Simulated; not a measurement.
All-electron atom: Tm7+ in [Xe] 4f(5/2: 6, 7/2: 2) (not the ground configuration).

Calculated with a radial shooting solver on a logarithmic mesh with Libxc functionals: Dirac Kohn-Sham, relativistic LDA (MacDonald-Vosko exchange, VWN5 correlation), spin-unpolarised, spherical densities, finite nucleus; Fermi nuclear charge, rms radius 5.2256 fm.

Energy parts (eV):
total: -368285.65
kinetic: 406355.37
electron-nucleus: -904219.82
Hartree: 136328.41
exchange-correlation: -6749.62

Orbitals (lengths in bohr, moments of r in powers of bohr; r(90%) holds 90 % of the orbital's charge):
| orbital | occ. | eigenvalue (eV) | <r^4> | r(90%) | <1/r> |
|---|---|---|---|---|---|
| 1s1/2 | 2 | -58939.66 | 8.213e-07 | 0.0365 | 78.71 |
| 2s1/2 | 2 | -10066.24 | 0.0001262 | 0.132 | 18.98 |
| 2p1/2 | 2 | -9611.391 | 0.00007684 | 0.116 | 18.96 |
| 2p3/2 | 4 | -8643.390 | 0.0001057 | 0.126 | 16.38 |
| 3s1/2 | 2 | -2374.014 | 0.004759 | 0.325 | 6.951 |
| 3p1/2 | 2 | -2171.828 | 0.004247 | 0.317 | 6.872 |
| 3p3/2 | 4 | -1967.390 | 0.005383 | 0.336 | 6.211 |
| 3d3/2 | 4 | -1619.233 | 0.003751 | 0.308 | 6.102 |
| 3d5/2 | 6 | -1574.354 | 0.004036 | 0.314 | 5.941 |
| 4s1/2 | 2 | -576.1761 | 0.1111 | 0.711 | 2.941 |
| 4p1/2 | 2 | -494.2683 | 0.1223 | 0.730 | 2.839 |
| 4p3/2 | 4 | -446.6451 | 0.1541 | 0.773 | 2.611 |
| 4d3/2 | 4 | -310.6092 | 0.1985 | 0.826 | 2.409 |
| 4d5/2 | 6 | -301.6879 | 0.2132 | 0.841 | 2.353 |
| 4f5/2 | 6 | -133.5792 | 0.4815 | 1.02 | 1.957 |
| 4f7/2 | 2 | -131.9881 | 0.5005 | 1.03 | 1.937 |
| 5s1/2 | 2 | -160.9663 | 2.679 | 1.57 | 1.221 |
| 5p1/2 | 2 | -134.6608 | 3.618 | 1.70 | 1.126 |
| 5p3/2 | 4 | -125.8155 | 4.474 | 1.79 | 1.052 |

The highest occupied level is 5p3/2 at -125.82 eV. The density falls to 0.001 e/bohr^3 at r = 2.64 bohr. Summed over all electrons, <r^2> = 23.90 bohr^2, which gives a Langevin (diamagnetic) susceptibility term of -18.9 x 10^-6 cm^3/mol.

Cost: the run behind this took 0.2 s of wall time on one thread (processor not recorded).
